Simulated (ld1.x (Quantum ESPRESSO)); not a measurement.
## Configuration tests for Fr (TM)

```json
{
 "Element": "Fr",
 "Generator": "ld1.x (Quantum ESPRESSO) 7.5",
 "Type": "norm-conserving Troullier–Martins (Kleinman–Bylander form)",
 "Functional": "LDA (PZ)",
 "Relativity": "fully relativistic",
 "Frozen core": "[Xe] 4f14 5d10",
 "Valence charge": "9",
 "Reference configuration": "6s2 6p6 6d0 7s1 7p0",
 "Partial waves": "6s (bound): rc 2.55 bohr; 6p (bound): rc 2.60 bohr; 6d (bound, empty): rc 4.20 bohr",
 "Local potential": "all-electron potential smoothed inside 2.55 bohr (lloc = -1)",
 "Core correction": "none"
}
```

Open shells are filled in proportion to 2j + 1 (rel_dist='average').

Occupied shells without a wave of their own: 7s. They enter only through the test configuration that unscreens the potential.

Energies are relative to the spin-unpolarised reference configuration 6s2 6p6 6d0 7s1 7p0; without spin polarisation the order of configurations can differ from experiment. The frozen-core shift is the all-electron ΔE with the core orbitals held at their reference shape minus the fully relaxed ΔE.

```csv
valence configuration,charge,ΔE all-electron (eV),error AE − PS (meV),frozen-core shift (meV)
6s2 6p6 6d0 7s0 7p0,+1,4.193,-65,+0.1
6s2 6p6 6d0 7s0.5 7p0,+0.5,1.628,-25,+0.1
6s2 6p6 6d0 7s0 7p1,0,1.707,-40,0.0
6s2 6p6 6d0.5 7s0.5 7p0,0,0.999,-20,+0.2
6s1 6p6 6d0 7s1 7p0,+1,33.382,+4.2,+44
```

(1) What are ΔE and the potential's error for 6s2 6p5 6d0 7s1 7p0?

(2) What are ΔE and the potential's error for 6s2 6p6 6d1 7s0 7p0?

Levels in the configuration 6s1 6p6 6d0 7s1 7p0:

| level | all-electron (eV) | pseudo (eV) |
| --- | --- | --- |
| 6s j=1/2 | -38.487 | -38.471 |
| 6p j=1/2 | -25.205 | -25.145 |
| 6p j=3/2 | -20.038 | -19.968 |
| 7s j=1/2 | -7.793 | -7.911 |

## Answers

(1) ΔE = 16.789 eV all-electron; the error (AE − PS) is +26 meV.

(2) ΔE = 1.988 eV all-electron; the error (AE − PS) is -42 meV.

Time and hardware: the calculation behind this took 7.8 s (wall time) on one thread (processor not recorded).
